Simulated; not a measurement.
Reaction (redistribution): `C#[C][AlH][CH2]C` + `[Cl][InH][I]` → `C[CH2][AlH][I]` + `C#[C][InH][Cl]`

Calculated with an electronic-structure code (gas phase, PBE0-D4/def2-TZVP geometries, no zero-point term in ΔE). CBS: MP2 limit from def2 TZ/QZ plus the TZ coupled-cluster correction, frozen cores. DFT in def2-TZVPP. def2 core potentials past Kr. For I, In outer-core shells are correlated without core-valence functions, which leaves a few kJ/mol of doubt a bond. One conformer a species, not always the lowest.

```tsv
level	ΔE (kJ/mol)
PBE0-D4	21.2
r2SCAN	24.5
```

(1) What does CCSD(T)/CBS give? (An estimate is asked.)

Largest T1 diagnostic among the species: 0.014.

Results:

(1) The program gave: +20.3 kJ/mol. The listed levels differ from it by 0.9, 4.2 kJ/mol.

In def2-TZVPP, CCSD(T) changes the Hartree–Fock value by −14.4 kJ/mol (the triples alone add −1.3 kJ/mol) and MP2 changes it by −15.6 kJ/mol.

CCSD(T)/CBS has its own doubt, a few kJ/mol and more with outer-core shells, so smaller differences from it don't rank the levels.

Wall times of runs on species here: CCSD(T)/def2-TZVPP single point (4 runs), 3.9 s to 3 min each. They ran on 2 to 4 threads of AMD EPYC 7R13 or Arm Neoverse V1 (where recorded), plus one NVIDIA H100 GPU for one of the runs. Some shared hosts and GPUs; development build.
